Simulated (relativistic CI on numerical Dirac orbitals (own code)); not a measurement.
## Level scheme of Sg LXII

Calculated at this level of theory: Dirac-Coulomb-Breit CI, separate exchange-only KLI orbitals for each configuration, model QED (radiative potential, 1s self-energy scaled to tabulated hydrogen-like ionisation energies), unscaled Slater integrals (own radial code, finite nucleus).

CI space (outside the closed core [Ar] 3d10): 4s²4p⁶4d⁹, 4s²4p⁶4d⁸4f, 4s²4p⁵4d¹⁰, 4s²4p⁵4d⁹4f, 4s4p⁶4d¹⁰, 4s4p⁶4d⁹4f, 4s²4p⁶4d⁸5s, 4s²4p⁶4d⁷4f5s, 4s²4p⁶4d⁸5p, 4s²4p⁶4d⁸5d, 4s²4p⁵4d⁹5s, 4s²4p⁶4d⁷5s², 4s²4p⁶4d⁶4f5s², 4s²4p⁵4d⁷4f5s², 4s4p⁶4d⁷4f5s². Double excitations out of closed p, d and f shells are left out; levels of such configurations are missing from the list, as are those of other unlisted configurations, and high levels can miss mixing partners.

The lowest level is 4s²4p⁶4d⁹ ²D5/2, with 100 % of that term; Hund's rules for 4s²4p⁶4d⁹ give ²D with J = 5/2, in agreement.

| No. | Configuration | Term | J | E (eV) | % | Next component (%) | Landé g | jj configuration (%) |
| --- | --- | --- | --- | --- | --- | --- | --- | --- |
| 1 | 4s²4p⁶4d⁹ | ²D | 5/2 | 0.000 | 100 |  | 1.190 | 4d5/2^5 (100) |
| 2 | 4s²4p⁶4d⁹ | ²D | 3/2 | 114.563 | 100 |  | 0.788 | 4d3/2^3 4d5/2^6 (100) |
| 3 | 4s²4p⁶4d⁸4f | ²F° | 5/2 | 346.251 | 29 | 26 ⁴D° | 1.133 | 4d5/2^4 4f5/2 (100) |
| 4 | 4s²4p⁶4d⁸4f | ⁴P° | 3/2 | 348.893 | 35 | 20 ⁴D° | 1.474 | 4d5/2^4 4f5/2 (98) |
| 5 | 4s²4p⁶4d⁸4f | ⁴F° | 7/2 | 350.082 | 38 | 21 ²G° | 1.133 | 4d5/2^4 4f5/2 (96) |
| 6 | 4s²4p⁶4d⁸4f | ²I° | 13/2 | 352.918 | 46 | 31 ⁴I° | 1.061 | 4d5/2^4 4f5/2 (100) |
| 7 | 4s²4p⁶4d⁸4f | ⁴G° | 9/2 | 354.962 | 32 | 23 ²H° | 1.089 | 4d5/2^4 4f5/2 (99) |
| 8 | 4s²4p⁶4d⁸4f | ²F° | 5/2 | 355.768 | 38 | 20 ⁴F° | 1.082 | 4d5/2^4 4f5/2 (96) |
| 9 | 4s²4p⁶4d⁸4f | ⁴H° | 11/2 | 357.235 | 35 | 30 ²H° | 1.086 | 4d5/2^4 4f5/2 (99) |
| 10 | 4s²4p⁶4d⁸4f | ²G° | 7/2 | 360.992 | 34 | 23 ⁴F° | 1.059 | 4d5/2^4 4f5/2 (98) |
| 11 | 4s²4p⁶4d⁸4f | ²D° | 3/2 | 362.082 | 48 | 24 ⁴D° | 0.904 | 4d5/2^4 4f5/2 (98) |
| 12 | 4s²4p⁶4d⁸4f | ²H° | 9/2 | 365.156 | 37 | 26 ²G° | 1.024 | 4d5/2^4 4f5/2 (99) |
| 13 | 4s²4p⁶4d⁸4f | ²P° | 1/2 | 366.129 | 50 | 46 ⁴D° | 0.405 | 4d5/2^4 4f5/2 (100) |
| 14 | 4s²4p⁶4d⁸4f | ²F° | 5/2 | 377.761 | 54 | 23 ⁴G° | 0.882 | 4d5/2^4 4f5/2 (97) |
| 15 | 4s²4p⁶4d⁸4f | ⁴I° | 15/2 | 384.577 | 82 | 18 ²K° | 1.166 | 4d5/2^4 4f7/2 (100) |
| 16 | 4s²4p⁶4d⁸4f | ²P° | 1/2 | 385.393 | 47 | 31 ²S° | 1.296 | 4d5/2^4 4f7/2 (100) |
| 17 | 4s²4p⁶4d⁸4f | ²G° | 9/2 | 386.117 | 53 | 32 ⁴F° | 1.156 | 4d5/2^4 4f7/2 (99) |
| 18 | 4s²4p⁶4d⁸4f | ⁴H° | 13/2 | 388.558 | 68 | 29 ²I° | 1.169 | 4d5/2^4 4f7/2 (100) |
| 19 | 4s²4p⁶4d⁸4f | ²F° | 7/2 | 391.906 | 50 | 24 ⁴D° | 1.149 | 4d5/2^4 4f7/2 (98) |
| 20 | 4s²4p⁶4d⁸4f | ²H° | 11/2 | 392.382 | 47 | 46 ⁴G° | 1.155 | 4d5/2^4 4f7/2 (99) |
| 21 | 4s²4p⁶4d⁸4f | ²P° | 3/2 | 394.206 | 37 | 24 ²D° | 1.204 | 4d5/2^4 4f7/2 (82) |
| 22 | 4s²4p⁶4d⁸4f | ²G° | 9/2 | 399.042 | 46 | 37 ⁴F° | 1.154 | 4d5/2^4 4f7/2 (99) |
| 23 | 4s²4p⁶4d⁸4f | ²D° | 5/2 | 402.538 | 48 | 26 ²F° | 1.125 | 4d5/2^4 4f7/2 (97) |
| 24 | 4s²4p⁶4d⁸4f | ⁴G° | 11/2 | 402.889 | 50 | 41 ²H° | 1.158 | 4d5/2^4 4f7/2 (100) |
| 25 | 4s²4p⁶4d⁸4f | ²D° | 3/2 | 406.451 | 38 | 34 ²P° | 1.156 | 4d5/2^4 4f7/2 (97) |
| 26 | 4s²4p⁶4d⁸4f | ²F° | 7/2 | 414.671 | 52 | 21 ⁴D° | 1.142 | 4d5/2^4 4f7/2 (99) |
| 27 | 4s²4p⁶4d⁸4f | ²F° | 5/2 | 415.893 | 27 | 22 ²D° | 1.136 | 4d5/2^4 4f7/2 (81) |
| 28 | 4s²4p⁶4d⁸4f | ²F° | 7/2 | 415.894 | 26 | 22 ⁴F° | 1.096 | 4d5/2^4 4f7/2 (78) |
| 29 | 4s²4p⁵4d¹⁰ | ²P° | 3/2 | 432.551 | 60 | 12 4s²4p⁶4d⁸4f ²P° | 1.347 | 4p3/2^3 (60) |
| 30 | 4s²4p⁶4d⁸4f | ⁴F° | 3/2 | 457.275 | 75 | 13 ²D° | 0.555 | 4d3/2^3 4d5/2^5 4f5/2 (98) |
| 31 | 4s²4p⁶4d⁸4f | ⁴D° | 1/2 | 462.034 | 42 | 34 ⁴P° | 1.278 | 4d3/2^3 4d5/2^5 4f5/2 (98) |
| 32 | 4s²4p⁶4d⁸4f | ⁴G° | 5/2 | 462.760 | 37 | 35 ⁴F° | 0.849 | 4d3/2^3 4d5/2^5 4f5/2 (97) |
| 33 | 4s²4p⁶4d⁸4f | ⁴I° | 11/2 | 465.007 | 61 | 25 ²I° | 0.963 | 4d3/2^3 4d5/2^5 4f5/2 (100) |
| 34 | 4s²4p⁶4d⁸4f | ⁴D° | 3/2 | 466.263 | 32 | 28 ²P° | 1.009 | 4d3/2^3 4d5/2^5 4f5/2 (97) |
| 35 | 4s²4p⁶4d⁸4f | ⁴H° | 9/2 | 466.296 | 48 | 30 ²G° | 0.994 | 4d3/2^3 4d5/2^5 4f5/2 (99) |
| 36 | 4s²4p⁶4d⁸4f | ⁴H° | 7/2 | 467.119 | 36 | 27 ⁴G° | 0.896 | 4d3/2^3 4d5/2^5 4f5/2 (99) |
| 37 | 4s²4p⁶4d⁸4f | ²K° | 13/2 | 468.833 | 77 | 15 ²I° | 0.959 | 4d3/2^3 4d5/2^5 4f5/2 (100) |
| 38 | 4s²4p⁶4d⁸4f | ²G° | 9/2 | 471.718 | 31 | 27 ²H° | 0.978 | 4d3/2^3 4d5/2^5 4f5/2 (99) |
| 39 | 4s²4p⁶4d⁸4f | ²D° | 5/2 | 473.163 | 32 | 30 ²F° | 1.034 | 4d3/2^3 4d5/2^5 4f5/2 (98) |
| 40 | 4s²4p⁶4d⁸4f | ⁴D° | 1/2 | 475.907 | 59 | 23 ²P° | 0.578 | 4d3/2^3 4d5/2^5 4f5/2 (96) |
| 41 | 4s²4p⁶4d⁸4f | ²F° | 7/2 | 476.162 | 43 | 29 ²G° | 1.053 | 4d3/2^3 4d5/2^5 4f5/2 (98) |
| 42 | 4s²4p⁶4d⁸4f | ⁴D° | 3/2 | 481.190 | 50 | 24 ²D° | 0.965 | 4d3/2^3 4d5/2^5 4f5/2 (97) |
| 43 | 4s²4p⁶4d⁸4f | ⁴G° | 5/2 | 482.901 | 35 | 27 ²D° | 0.997 | 4d3/2^3 4d5/2^5 4f5/2 (97) |
| 44 | 4s²4p⁶4d⁸4f | ²I° | 11/2 | 483.326 | 68 | 22 ²H° | 0.971 | 4d3/2^3 4d5/2^5 4f5/2 (99) |
| 45 | 4s²4p⁶4d⁸4f | ⁴G° | 7/2 | 484.064 | 48 | 31 ²G° | 0.985 | 4d3/2^3 4d5/2^5 4f5/2 (99) |
| 46 | 4s²4p⁶4d⁸4f | ²H° | 9/2 | 486.481 | 51 | 29 ²G° | 0.984 | 4d3/2^3 4d5/2^5 4f5/2 (98) |
| 47 | 4s²4p⁶4d⁸4f | ⁴F° | 9/2 | 495.982 | 52 | 32 ⁴G° | 1.225 | 4d3/2^3 4d5/2^5 4f7/2 (99) |
| 48 | 4s²4p⁶4d⁸4f | ²P° | 1/2 | 498.222 | 31 | 30 ⁴P° | 1.488 | 4d3/2^3 4d5/2^5 4f7/2 (99) |
| 49 | 4s²4p⁶4d⁸4f | ⁴I° | 13/2 | 499.084 | 59 | 27 ²I° | 1.108 | 4d3/2^3 4d5/2^5 4f7/2 (100) |
| 50 | 4s²4p⁶4d⁸4f | ²G° | 7/2 | 500.080 | 41 | 22 ⁴F° | 1.066 | 4d3/2^3 4d5/2^5 4f7/2 (99) |
| 51 | 4s²4p⁶4d⁸4f | ²D° | 3/2 | 500.599 | 35 | 29 ²P° | 1.143 | 4d3/2^3 4d5/2^5 4f7/2 (99) |
| 52 | 4s²4p⁶4d⁸4f | ⁴H° | 11/2 | 501.919 | 47 | 28 ⁴G° | 1.141 | 4d3/2^3 4d5/2^5 4f7/2 (99) |
| 53 | 4s²4p⁶4d⁸4f | ⁴P° | 5/2 | 502.566 | 33 | 25 ⁴D° | 1.258 | 4d3/2^3 4d5/2^5 4f7/2 (98) |
| 54 | 4s²4p⁶4d⁸4f | ²K° | 15/2 | 503.298 | 82 | 18 ⁴I° | 1.080 | 4d3/2^3 4d5/2^5 4f7/2 (100) |
| 55 | 4s²4p⁶4d⁸4f | ²F° | 7/2 | 505.469 | 37 | 26 ²G° | 1.112 | 4d3/2^3 4d5/2^5 4f7/2 (98) |
| 56 | 4s²4p⁶4d⁸4f | ²F° | 5/2 | 507.186 | 53 | 24 ²D° | 1.004 | 4d3/2^3 4d5/2^5 4f7/2 (98) |
| 57 | 4s²4p⁶4d⁸4f | ⁴G° | 11/2 | 507.886 | 37 | 29 ²I° | 1.093 | 4d3/2^3 4d5/2^5 4f7/2 (100) |
| 58 | 4s²4p⁶4d⁸4f | ²H° | 9/2 | 508.342 | 37 | 28 ⁴F° | 1.069 | 4d3/2^3 4d5/2^5 4f7/2 (99) |
| 59 | 4s²4p⁶4d⁸4f | ²D° | 3/2 | 513.959 | 47 | 21 ⁴P° | 1.244 | 4d3/2^3 4d5/2^5 4f7/2 (97) |
| 60 | 4s²4p⁶4d⁸4f | ⁴G° | 9/2 | 516.787 | 54 | 34 ²G° | 1.154 | 4d3/2^3 4d5/2^5 4f7/2 (100) |
| 61 | 4s²4p⁶4d⁸4f | ²I° | 13/2 | 517.006 | 84 | 11 ⁴H° | 1.077 | 4d3/2^3 4d5/2^5 4f7/2 (99) |
| 62 | 4s²4p⁶4d⁸4f | ⁴D° | 7/2 | 517.643 | 49 | 22 ²G° | 1.201 | 4d3/2^3 4d5/2^5 4f7/2 (99) |
| 63 | 4s²4p⁶4d⁸4f | ²D° | 5/2 | 518.908 | 54 | 20 ⁴D° | 1.157 | 4d3/2^3 4d5/2^5 4f7/2 (85) |
| 64 | 4s²4p⁶4d⁸4f | ²G° | 9/2 | 519.505 | 65 | 27 ²H° | 1.054 | 4d3/2^3 4d5/2^5 4f7/2 (99) |
| 65 | 4s²4p⁶4d⁸4f | ²F° | 7/2 | 519.601 | 43 | 36 ²G° | 1.058 | 4d3/2^3 4d5/2^5 4f7/2 (93) |
| 66 | 4s²4p⁶4d⁸4f | ²H° | 11/2 | 520.203 | 68 | 17 ⁴G° | 1.088 | 4d3/2^3 4d5/2^5 4f7/2 (99) |
| 67 | 4s²4p⁶4d⁸4f | ²D° | 5/2 | 520.635 | 70 | 11 ²F° | 1.131 | 4d3/2^3 4d5/2^5 4f5/2 (69) |
| 68 | 4s²4p⁶4d⁸4f | ²F° | 7/2 | 520.694 | 77 | 13 ²G° | 1.109 | 4d3/2^3 4d5/2^5 4f5/2 (77) |
| 69 | 4s²4p⁶4d⁸4f | ²P° | 3/2 | 527.743 | 63 | 19 4s²4p⁵4d¹⁰ ²P° | 1.286 | 4d3/2^3 4d5/2^5 4f5/2 (70) |
| 70 | 4s²4p⁶4d⁸4f | ²F° | 5/2 | 531.573 | 44 | 29 ⁴G° | 0.837 | 4d3/2^3 4d5/2^5 4f7/2 (74) |

Energies count from the lowest computed level; ° marks odd parity. Filled j subshells are mostly left out of the jj labels.

The mean weight of the leading LS term, summed over parents, in these 70 levels is 50 %, and that of the leading jj configuration (from the same eigenvectors) 95 %, so jj coupling describes them better and the LS labels are nominal.

At this charge energies of transitions that change n are usually good to better than 1 %, and those within a shell (Δn = 0) to a few per cent.

LS names give the leading component of a level, which can be under half, so a name can repeat, a term be missing and a line seem to break the LS rules.

Cost: the calculation behind this took 2.4 s (wall time) on one thread of Intel Xeon Platinum 8375C (Ice Lake). The host was shared with other jobs, which can slow a run.
